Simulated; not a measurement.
Candidate structures and what became of them. CCl(CH3). Multiplicity 1 throughout.

Level of theory: PBE-D3(BJ)/def2-TZVP, restricted as run.

```json
[
 {"": "A", "start": "bent 120", "first stationary point": "first-order saddle (Cs; bent, 109°; against the end: sorted bond angles differing by up to 9°; Cl–C–C–H torsions 58/180° against 5/119/133°)", "final structure": "same bonds, bent, 110°", "point group": "C1", "ΔE (kcal/mol)": "0.0"},
 {"": "B", "start": "linear", "first stationary point": "first-order saddle (Cs; linear; against the end: C–Cl 1.61 against 1.72 Å; C–C 1.41 against 1.48 Å; sorted bond angles differing by up to 67°)", "final structure": "same bonds, bent, 110°", "point group": "C1", "ΔE (kcal/mol)": "0.0"},
 {"": "C", "start": "bent 90", "first stationary point": "first-order saddle (Cs; bent, 109°; against the end: sorted bond angles differing by up to 9°; Cl–C–C–H torsions 58/180° against 5/119/133°)", "final structure": "same bonds, bent, 110°", "point group": "C1", "ΔE (kcal/mol)": "0.0"},
 {"": "D", "start": "bent 150", "first stationary point": "first-order saddle (Cs; bent, 109°; against the end: sorted bond angles differing by up to 9°; Cl–C–C–H torsions 58/180° against 5/119/133°)", "final structure": "same bonds, bent, 110°", "point group": "C1", "ΔE (kcal/mol)": "0.0"}
]
```

A symmetric start tends to keep its symmetry and may stop on a saddle point; such points were followed down their imaginary modes. ΔE is the electronic energy of the final structure above the lowest one found. Bonds are judged by distance (1.2 times the sum of covalent radii, 1.32 for bridging hydrogen, 1.5 where pieces are held stiffly; atoms across a flat four-ring of two O, N, S or halogen bridges, and doubly bridged s-block atoms, are not joined). An optimiser finds the nearest stationary point, so a lower structure may exist.
The multiplicity was held at 1; other spin states were not compared, and one may lie lower.
